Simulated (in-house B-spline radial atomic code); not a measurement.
Ra⁵⁺. Computed with a B-spline radial atomic code. Model: all-electron spherical atom, spin shells full or empty, radial basis limit, no spin-orbit coupling, Breit or QED, empty-state partial waves extrapolated as (l+1/2)^-4, RPA, G0W0 and static COHSEX of the highest shell as one setting changes (uncorrelated shells keep exact exchange).

Without the two-electron picture change, core correlation of heavy ions comes too large.

Given: element Ra; charge 5; filled core Xe; hamiltonian one-electron scalar X2C; mean-field start LDA VWN5; highest l of empty states 9; nuclear rms radius 5.7211 fm; highest mean-field shell 6p up.

Shell: 4f 7 7, 5d 5 5, 6s 1 1, 6p 3 0 (electrons up and down).

```json
{"lowest nl shells left uncorrelated": "0", "RPA correlation energy (hartree)": "-7.595", "G0W0 level (eV)": "-68.951", "G0W0 minus most complete (meV)": "0", "COHSEX level (eV)": "-71.097", "linearised minus solved G0W0 (meV)": "-20.3"}
{"lowest nl shells left uncorrelated": "1", "RPA correlation energy (hartree)": "-7.3252", "G0W0 level (eV)": "-68.951", "G0W0 minus most complete (meV)": "0.3", "COHSEX level (eV)": "-71.097", "linearised minus solved G0W0 (meV)": "-20.3"}
{"lowest nl shells left uncorrelated": "2", "RPA correlation energy (hartree)": "-7.1034", "G0W0 level (eV)": "-68.951", "G0W0 minus most complete (meV)": "0.3", "COHSEX level (eV)": "-71.097", "linearised minus solved G0W0 (meV)": "-20.3"}
{"lowest nl shells left uncorrelated": "3", "RPA correlation energy (hartree)": "-6.464", "G0W0 level (eV)": "-68.95", "G0W0 minus most complete (meV)": "1", "COHSEX level (eV)": "-71.096", "linearised minus solved G0W0 (meV)": "-20.3"}
{"lowest nl shells left uncorrelated": "4", "RPA correlation energy (hartree)": "-6.2604", "G0W0 level (eV)": "-68.951", "G0W0 minus most complete (meV)": "0.7", "COHSEX level (eV)": "-71.097", "linearised minus solved G0W0 (meV)": "-20.3"}
{"lowest nl shells left uncorrelated": "5", "RPA correlation energy (hartree)": "-5.6262", "G0W0 level (eV)": "-68.954", "G0W0 minus most complete (meV)": "-3", "COHSEX level (eV)": "-71.106", "linearised minus solved G0W0 (meV)": "-20.3"}
{"lowest nl shells left uncorrelated": "6", "RPA correlation energy (hartree)": "-4.563", "G0W0 level (eV)": "-68.947", "G0W0 minus most complete (meV)": "4.5", "COHSEX level (eV)": "-71.088", "linearised minus solved G0W0 (meV)": "-20.2"}
{"lowest nl shells left uncorrelated": "7", "RPA correlation energy (hartree)": "-4.3745", "G0W0 level (eV)": "-68.951", "G0W0 minus most complete (meV)": "0.4", "COHSEX level (eV)": "-71.095", "linearised minus solved G0W0 (meV)": "-20.3"}
{"lowest nl shells left uncorrelated": "8", "RPA correlation energy (hartree)": "-3.8035", "G0W0 level (eV)": "-68.977", "G0W0 minus most complete (meV)": "-25.8", "COHSEX level (eV)": "-71.153", "linearised minus solved G0W0 (meV)": "-20.5"}
{"lowest nl shells left uncorrelated": "9", "RPA correlation energy (hartree)": "?", "G0W0 level (eV)": "?", "G0W0 minus most complete (meV)": "?", "COHSEX level (eV)": "?", "linearised minus solved G0W0 (meV)": "?"}
{"lowest nl shells left uncorrelated": "10", "RPA correlation energy (hartree)": "-1.4128", "G0W0 level (eV)": "-68.86", "G0W0 minus most complete (meV)": "91.2", "COHSEX level (eV)": "-70.936", "linearised minus solved G0W0 (meV)": "-19.5"}
{"lowest nl shells left uncorrelated": "11", "RPA correlation energy (hartree)": "?", "G0W0 level (eV)": "?", "G0W0 minus most complete (meV)": "?", "COHSEX level (eV)": "?", "linearised minus solved G0W0 (meV)": "?"}
{"lowest nl shells left uncorrelated": "12", "RPA correlation energy (hartree)": "-0.86888", "G0W0 level (eV)": "-68.852", "G0W0 minus most complete (meV)": "98.8", "COHSEX level (eV)": "-70.925", "linearised minus solved G0W0 (meV)": "-19.8"}
{"lowest nl shells left uncorrelated": "13", "RPA correlation energy (hartree)": "-0.15799", "G0W0 level (eV)": "-68.469", "G0W0 minus most complete (meV)": "482.2", "COHSEX level (eV)": "-70.204", "linearised minus solved G0W0 (meV)": "-18.7"}
{"lowest nl shells left uncorrelated": "14", "RPA correlation energy (hartree)": "-0.061648", "G0W0 level (eV)": "-68.551", "G0W0 minus most complete (meV)": "399.8", "COHSEX level (eV)": "-69.975", "linearised minus solved G0W0 (meV)": "-17.7"}
```

(1) What follows for lowest nl shells left uncorrelated = 11?

(2) What follows for lowest nl shells left uncorrelated = 9?

Answers

(1) RPA correlation energy -1.279 hartree; G0W0 level -68.862 eV; G0W0 minus most complete 89.6 meV; COHSEX level -70.943 eV; linearised minus solved G0W0 -19.5 meV.

(2) RPA correlation energy -2.8226 hartree; G0W0 level -68.953 eV; G0W0 minus most complete -1.6 meV; COHSEX level -71.111 eV; linearised minus solved G0W0 -20.3 meV.

Run times: 15 timed runs behind this took 1.9 to 15 s of wall time each (median 8 s), on one thread of Arm Neoverse N1. The hosts were shared with other jobs, which can slow a run.
